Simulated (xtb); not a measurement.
H6NSi2, charge -1, singlet, at a GFN2-xTB geometry (a state made from the parent by changing its charge). Base run: xtb with GFN0-xTB.

Geometry (Å):
```xyz
9

Si     1.5387    -0.1701     0.1413
N     -0.0053    -0.2112    -0.4826
Si    -1.5372     0.2316    -0.0007
H      2.4624    -0.7976    -0.8477
H      2.1546     1.1709     0.4249
H      1.8155    -0.9026     1.4237
H     -2.1368    -0.4650     1.1880
H     -2.4840    -0.0616    -1.1154
H     -1.7961     1.6728     0.3363
```
Charge -1, spin multiplicity 1.
All else is at xtb's defaults.
Base energy -11.47280 Eh.

Variants of this job, named by their change:

```json
[
 {"change": "base", "ΔE vs base (kJ/mol)": "0.00", "HOMO-LUMO gap (eV)": "5.86"},
 {"change": "etemp = 3000", "ΔE vs base (kJ/mol)": "0.00", "HOMO-LUMO gap (eV)": "5.86"},
 {"change": "file = coord", "ΔE vs base (kJ/mol)": "0.00", "HOMO-LUMO gap (eV)": "5.86"}
]
```
